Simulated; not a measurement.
```yaml
crystal:
  periodic: [false, false, false]
  atoms:
    - {symbol: O, position_ang: [-0.020183, 0.199506, 1.482634]}
    - {symbol: Zr, position_ang: [0.004809, -0.050227, -0.374410]}
    - {symbol: Br, position_ang: [1.872706, -1.587513, -0.961542]}
    - {symbol: Br, position_ang: [-2.164316, -1.040235, -1.089843]}
    - {symbol: Br, position_ang: [0.338848, 2.152300, -1.485424]}
    - {symbol: H, position_ang: [-0.031856, 0.326169, 2.428575]}
basis:
  gaussian: {orbitals: def2-mTZVP}
hamiltonian: {xc: {name: B3LYP-D3}}
accuracy: high
output: {forces: true}
```

```sh
$ dft run in.yaml --threads 4 --pin off --events-out ev --progress --plain --max-ram 11315MiB
```

It prints (some lines left out):

```
Error: YAML parse error: error: line 12 column 19: hamiltonian.xc: no functional is named "B3LYP-D3"; the names, which are not case-sensitive, are SVWN5, SPW92, PBE, PBE0, PBEsol, revPBE, revPBE0, RPBE, rPW86-PBE, HSE06, wPBEh, LC-wPBE, HISS, HF, BLYP, B3LYP, B3LYP5, BHLYP, CAM-B3LYP, r2SCAN, r2SCANh, r2SCAN0, r2SCAN50, B97, wB97, wB97X, wB97X-V, B97M-V, wB97M-V, B2PLYP, B2GP-PLYP, PBE0-DH, PBE-QIDH
10 | basis:
11 |   gaussian: {orbitals: def2-mTZVP}
12 | hamiltonian: {xc: {name: B3LYP-D3}}
13 | accuracy: high
14 | output: {forces: true}
```

Problem. What is wrong with this run?

Solution. The method's name isn't one that the program takes here. The input was rejected before any iteration.

HSE06 is defined as in plane-wave codes.
